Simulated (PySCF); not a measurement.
Trends in electronic spectra. Level of theory: TDDFT PBE0/def2-SVPD, vertical, gas phase, core orbitals frozen in the response (PySCF 2.14.0, density-fitted response routines). Geometries: PBE0-D3(BJ)/def2-SVP; one conformer of each isolated species. Triplets are in the Tamm–Dancoff approximation. Relativistic effects are left out although some hold elements past zinc.

Question: Rank by computed LUMO energy, lowest first.
A. `C/N=C/[C@@H]1CN[SiH2]C1`
B. `[CH3][Mg][Br]`
C. `C1=[CH][GeH2][CH]=C1`
D. `S[SiH2]Cl`
E. `[F][Cu]1<-[CH2]=[CH2]->1`
F. `C=CC[C@H]1CN[SiH2]N1`

Answer: E (-1.97 eV), C (-1.46 eV), B (-1.14 eV), D (-0.29 eV), A (-0.07 eV), F (0.16 eV).

| SMILES | LUMO (eV) | first f ≥ 0.01 (nm) | α (au) | gap (eV) | f (S1) | S1 mainly |
| --- | --- | --- | --- | --- | --- | --- |
| [F][Cu]1<-[CH2]=[CH2]->1 | -1.97 | 329 | 45.2 | 5.78 | 0.014 | H→L (98%) |
| C1=[CH][GeH2][CH]=C1 | -1.46 | 274 | 74.1 | 5.33 | 0.059 | H→L (97%) |
| [CH3][Mg][Br] | -1.14 | 218 | 62.4 | 6.51 | 0.037 | H-2/H-1→L (97%) |
| S[SiH2]Cl | -0.29 | 193 | 62.5 | 7.69 | 0.001 | H→L (76%) |
| C/N=C/[C@@H]1CN[SiH2]C1 | -0.07 | 210 | 102.2 | 6.58 | 0.002 | H-1→L (55%) |
| C=CC[C@H]1CN[SiH2]N1 | 0.16 | 213 | 101.1 | 6.74 | 0.010 | H→L+1 (79%) |

H and L stand for HOMO and LUMO. A slash joins orbitals within 0.01 eV of each other, whose weights are summed (≥ marks a lower bound).

- `[F][Cu]1<-[CH2]=[CH2]->1`: for S1 the Löwdin share of copper is 66% in HOMO and 22% in LUMO.
- `C1=[CH][GeH2][CH]=C1`: Löwdin shares by element: HOMO carbon 89%; LUMO carbon 76% (atoms not listed hold the other 24%).
- `[CH3][Mg][Br]`: Löwdin shares by element: HOMO carbon 52%, magnesium 16%, bromine 9%, hydrogen 7% or more; LUMO magnesium 65%, bromine 17%, carbon 12%.
- `S[SiH2]Cl`: Löwdin shares by element: HOMO sulfur 77%, silicon 8%, chlorine 7%, hydrogen 6% or more; LUMO sulfur 32%, silicon 24%, chlorine 22%, hydrogen 9% or more.
- `C/N=C/[C@@H]1CN[SiH2]C1`: Löwdin shares by element: HOMO nitrogen 56%, carbon 10% or more, silicon 8% (atoms not listed hold the other 26%); LUMO carbon 35% or more, nitrogen 31% or more, hydrogen 6% or more (atoms not listed hold the other 27%).
- `C=CC[C@H]1CN[SiH2]N1`: Löwdin shares by element: HOMO nitrogen 61%, carbon 14% or more (atoms not listed hold the other 25%); LUMO carbon 71% or more, hydrogen 6% or more (atoms not listed hold the other 23%).

Cost: 6 timed runs behind this (TDDFT PBE0/def2-SVPD; inputs of 6 to 20 atoms) took 5.9 s to 7.6 min of wall time each (median 35 s), on one thread of various AMD EPYC and Arm Neoverse processors (where recorded). Some hosts were shared with other jobs.
